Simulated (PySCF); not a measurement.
**C₆ coefficients of unlike pairs at MN15**

Calculated with PySCF 2.14 from the dipole response of each species, C₆(A,B) = (3/π) ∫ α_A(iu) α_B(iu) du, in atomic units, from isotropic polarisabilities. For ions this is the dispersion term alone; charge-induced terms of lower order in 1/R come first.

```json
{"species": "Sc⁺", "configuration": "[Ar] 3d1 4s1 (3D)", "basis": "def2-QZVPPD (11s6p5d3f2g)", "relativity": "none", "α (bohr³)": "73.40", "C₆ (like pair)": "535.7"}
{"species": "W³⁺", "configuration": "[Xe] 4f14 5d3 (4F)", "basis": "aug-cc-pVQZ-PP with ECP60MDF (7s7p6d4f3g2h)", "relativity": "core potential", "α (bohr³)": "7.744", "C₆ (like pair)": "37.90"}
{"species": "Fr", "configuration": "[Rn] 7s1 (2S)", "basis": "aug-cc-pVDZ-X2C (9s8p6d1f)", "relativity": "spin-free X2C", "α (bohr³)": "332.4", "C₆ (like pair)": "6033"}
{"species": "Al²⁺", "configuration": "[Ne] 3s1 (2S)", "basis": "dyall-av3z (19s12p3d2f)", "relativity": "none", "α (bohr³)": "16.19", "C₆ (like pair)": "45.13"}
```

(1) Estimate C₆ for Fr with W³⁺.

No spin-orbit coupling is included.

The other pairs:

| pair | C₆ |
| --- | --- |
| Al²⁺, W³⁺ | 33.72 |
| Al²⁺, Sc⁺ | 151.2 |
| Al²⁺, Fr | 462.3 |
| Fr, Sc⁺ | 1734 |
| W³⁺, Sc⁺ | 105.3 |

Results:

(1) The integral gives 288.8. The combination rule 2 C_A C_B / (C_A α_B/α_A + C_B α_A/α_B) gives 258.8 and the geometric mean 478.2.
